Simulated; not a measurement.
A set of 12 reactions (ligand exchange), with CCSD(T)/CBS values in kJ/mol:

```tsv
reaction	ΔE
`CO[SiH](Cl)I` + HCl → `Cl[SiH](Cl)I` + CH₃OH	12.5
`C=C([SiH3])C[SiH3]` + `O[AsH2]` → `[SiH3]O[AsH2]` + `C=CC[SiH3]`	-95.4
`B/C=C(\F)Cl` + `CB[SiH2]S` → `BS[SiH2]BC` + `C=C(F)Cl`	-56.6
`[F][SbH][AlH2]` + H–F → `[F][SbH][F]` + `[AlH3]`	-6.5
`O=CCBCl` + `O[SiH2][SiH3]` → `[SiH3][SiH2]OBCl` + `CC=O`	-135.1
`CO[SiH2][SiH](O)F` + `O[SiH3]` → `CO[SiH2]O[SiH3]` + `O[SiH2]F`	-151.1
`C[NH][Al]([F])[Br]` + HBr → `[F][Al]([Br])[Br]` + CH₃NH₂	-61.6
`O[SiH2]S[SiH2][SiH3]` + `N=CF` → `O[SiH2]/N=C/F` + `[SiH3][SiH2]S`	12.3
`C[NH][AlH][Cl]` + `O[SiH3]` → `C[NH][AlH][O][SiH3]` + HCl	6.5
`N/C(Cl)=[CH]/[GeH3]` + `O[Si](F)(Cl)Cl` → `F[Si](Cl)(Cl)[O][GeH3]` + `C=C(N)Cl`	-48.4
`P[SiH2][SeH]` + CH₃OH → `CO[SiH2]P` + H₂Se	-24.6
`Cl[SiH2][SeH]` + `C[SiH](N)Cl` → `C[SiH](Cl)N[SiH2]Cl` + H₂Se	-10.7
```

Calculated with an electronic-structure code (gas phase, PBE0-D4/def2-TZVP geometries, no zero-point term in ΔE). CBS: MP2 limit from def2 TZ/QZ plus the TZ coupled-cluster correction, frozen cores. This one scheme is used for every species. Double bonds are as drawn, so ΔE can hold a change between cis and trans. Functionals use def2-TZVPP. B3LYP here is the variant with VWN-RPA as its local correlation; programs differ in this. Elements past krypton have def2 core potentials. For As, Br, Ge, I, Sb, Se outer-core shells are correlated without core-valence functions, which leaves a few kJ/mol of doubt a bond. Scalar relativity is left out up to krypton. One conformer a species, not always the lowest.

Q: Give the mean, mean absolute and largest difference (level minus CCSD(T)/CBS, kJ/mol) for: PBE-D4, r2SCAN-D4, PBE0-D4, B3LYP-D4, PBE, r2SCAN, PBE0, SCS-MP2/def2-TZVPP, CCSD/def2-TZVPP, CCSD(T)/def2-TZVPP, MP2/def2-QZVPP, SCS-MP2/def2-QZVPP, HF/CBS(def2), MP2/CBS(def2). (Best estimate.)

A: The calculation gave: 
```csv
level,mean,mean absolute,largest
PBE-D4,6.8,8.3,28.7
r2SCAN-D4,0.7,2.7,-8.2
PBE0-D4,5.0,6.5,18.6
B3LYP-D4,-2.1,4.7,-10.4
PBE,6.5,8.5,29.5
r2SCAN,0.7,3.1,-8.9
PBE0,4.8,6.8,19.3
SCS-MP2/def2-TZVPP,-3.6,5.4,-10.6
CCSD/def2-TZVPP,-2.0,4.4,-6.6
CCSD(T)/def2-TZVPP,-0.7,2.9,5.7
MP2/def2-QZVPP,-0.6,1.4,-8.6
SCS-MP2/def2-QZVPP,-3.7,4.5,-10.8
HF/CBS(def2),-12.3,15.7,-28.4
MP2/CBS(def2),0.2,2.5,-7.3
```

The largest T1 diagnostic in the set is 0.015, for `[F][SbH][F]` (customary mark 0.02).

CCSD(T)/CBS is a level of theory with its own doubt, and the functionals carry their triple-zeta basis error, so these figures describe this set and don't rank the functionals.

Wall-clock times of runs on species here (2 to 15 atoms): PBE-D4/def2-TZVPP single point (44 runs), 0.2 to 5.5 s each on 2 to 4 threads, plus one NVIDIA H100 GPU for 3 of the runs; B3LYP-D4/def2-TZVPP single point (44 runs), 0.25 to 11 s each on 2 to 4 threads, plus one NVIDIA H100 GPU for 3 of the runs; MP2/def2-QZVPP single point (34 runs), 4.3 to 50 s each on 2 to 4 threads, plus one NVIDIA H100 GPU for 2 of the runs; PBE0-D4/def2-TZVP vibrational analysis (36 runs), 1.2 s to 4.9 min each on 2 to 4 threads, plus one NVIDIA H100 GPU for 2 of the runs. They ran on various AMD EPYC, Arm Neoverse and Intel Xeon processors (where recorded). Some hosts and some GPUs were shared with other jobs. The program was a development build.
